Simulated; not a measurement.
[closo-3-(CCH)B8H7]2- (C2H8B8²⁻). Total charge -2; singlet. Geometry PBE-D4/def2-SVPD; atoms count from 1.

```xyz
18

B     0.7997    1.3311   -0.1306
B    -0.7542    1.2184   -0.6116
B    -0.1165   -1.3301    0.6892
B    -0.5584   -0.3080    1.8773
B     0.2290   -0.3143   -0.6660
B    -0.4566    1.2653    1.1796
B     1.0015    0.0715    1.0375
B    -1.4097   -0.1036    0.2911
C     0.6862   -0.9753   -1.9896
C     1.0513   -1.5084   -3.0494
H     1.7045    2.0874   -0.4596
H    -1.4076    1.8615   -1.4230
H    -0.0168   -2.5481    0.6528
H    -0.8993   -0.5359    3.0321
H     1.3694   -1.9731   -3.9698
H    -0.7410    2.2449    1.8686
H     2.1052   -0.0714    1.5620
H    -2.5867   -0.4119    0.1094
```

A multiply charged anion in the gas phase is held together partly by the finite basis. The highest occupied level of the charge -2 singlet lies above zero (up to 2.81 eV). The electron is either unbound and held by the finite basis, or the level is raised by self-interaction error. Another isomer (singlet) lies 0.13 eV lower at PBE0-D4/def2-TZVPD; other spin states weren't run for this one.

Q: Estimate the Mulliken populations from the PBE0/def2-TZVPD orbitals of the program.

A: 
```json
{"atom": "B1", "charge (e)": "0.55"}
{"atom": "B2", "charge (e)": "0.56"}
{"atom": "B3", "charge (e)": "0.71"}
{"atom": "B4", "charge (e)": "1.06"}
{"atom": "B5", "charge (e)": "-1.77"}
{"atom": "B6", "charge (e)": "-0.12"}
{"atom": "B7", "charge (e)": "-0.85"}
{"atom": "B8", "charge (e)": "-0.85"}
{"atom": "C9", "charge (e)": "-0.28"}
{"atom": "C10", "charge (e)": "-0.03"}
{"atom": "H11", "charge (e)": "-0.16"}
{"atom": "H12", "charge (e)": "-0.16"}
{"atom": "H13", "charge (e)": "-0.13"}
{"atom": "H14", "charge (e)": "-0.17"}
{"atom": "H15", "charge (e)": "0.06"}
{"atom": "H16", "charge (e)": "-0.15"}
{"atom": "H17", "charge (e)": "-0.14"}
{"atom": "H18", "charge (e)": "-0.14"}
```
Mulliken values depend strongly on the basis. With diffuse functions, as here, like atoms can get unlike values, and bond orders can come out too low or too high.

Q: And the Mayer bond orders between heavy atoms (over 0.3)?

A: B1–B2 0.69 (1.63 Å); B1–B3 0.31 (2.93 Å); B1–B6 0.44 (1.82 Å); B1–B8 0.46 (2.67 Å); B2–B3 0.32 (2.93 Å); B2–B6 0.44 (1.82 Å); B2–B7 0.46 (2.67 Å); B3–B4 1.11 (1.63 Å); B5–B6 1.67 (2.52 Å); B5–B7 1.64 (1.91 Å); B5–B8 1.64 (1.91 Å); B5–C9 1.30 (1.55 Å); B6–B7 0.93 (1.89 Å); B6–B8 0.93 (1.89 Å); B7–B8 1.89 (2.53 Å); C9–C10 1.70 (1.24 Å).
